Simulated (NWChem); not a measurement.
|  | SMILES | formula | geometry optimised at |
|---|---|---|---|
| A | C(/C=C/C#C)#C | C6H4 | PBE-D3(BJ)/def2-SVP |
| B | F[Si]1(F)N=C[SiH2]1 | CH3F2NSi2 | B3LYP/6-31G* (spherical d) |
| C | [SiH3]/C=C\Cl | C2H5ClSi | PBE0/def2-SVP |
| D | [Si](N)Cl | SiNH2Cl, singlet | PBE0/def2-SVP |

### Question
Rank by dipole moment, lowest first, as NWChem gives it at B3LYP/def2-SVP. Flexible species stand in one conformer each, which need not be the lowest.

### Answer
A (0.00 D), C (1.29 D), D (2.79 D), B (3.11 D)
